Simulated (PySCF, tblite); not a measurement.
Isomers of C8H6FO (doublet state). Computed values, GFN2-xTB/tblite, gas phase, harmonic and unscaled. This tight-binding method is rough: wavenumbers can miss measured ones by several per cent, in bad cases by 10 to 20. One conformer each. Open shells enter through the occupations alone, without spin polarisation, and single modes of such species can be off by tens of per cent.

Electronic energies: B3LYP/pcH-1 single points on the GFN2-xTB geometries (PySCF, gas phase).

| SMILES | electronic energy, lowest = 0 (kcal/mol) |
| --- | --- |
| FCC#C[C@@H]1[C]=COC=C1 | 75.8 |
| FCC#C[C@@H]1C=[C]OC=C1 | 75.9 |
| C=[C]c1c(O)cccc1F | 0.0 |

Task: How do GFN2-xTB zero-point energies change the relative energies?

Result: 
```
                SMILES  ZPE (kcal/mol)  of it from modes above 1550 cm⁻¹  electronic (kcal/mol)  with ZPE, lowest = 0 (kcal/mol)  lowest mode (cm⁻¹)  rings
     C=[C]c1c(O)cccc1F            69.8                              32.0                    0.0                              0.0                  81      1
FCC#C[C@@H]1[C]=COC=C1            69.8                              34.0                   75.8                             75.9                   9      1
FCC#C[C@@H]1C=[C]OC=C1            69.9                              34.0                   75.9                             76.0                  17      1
```

The zero-point energies span 0.1 kcal/mol, from `C=[C]c1c(O)cccc1F` to `FCC#C[C@@H]1C=[C]OC=C1`. The order is unchanged.

Task: And how do the electronic energies of GFN2-xTB itself compare?

Result: `C=[C]c1c(O)cccc1F` 0.0; `FCC#C[C@@H]1[C]=COC=C1` 61.4; `FCC#C[C@@H]1C=[C]OC=C1` 58.1 kcal/mol, lowest = 0. Against the energies above, taken from the same isomer `C=[C]c1c(O)cccc1F`, the largest difference is 17.8 kcal/mol.

Wall times with 16 atoms in the input: PySCF (3 runs), 98 s to 2 min each. They ran on one thread of Arm Neoverse V2. The hosts were shared with other jobs.
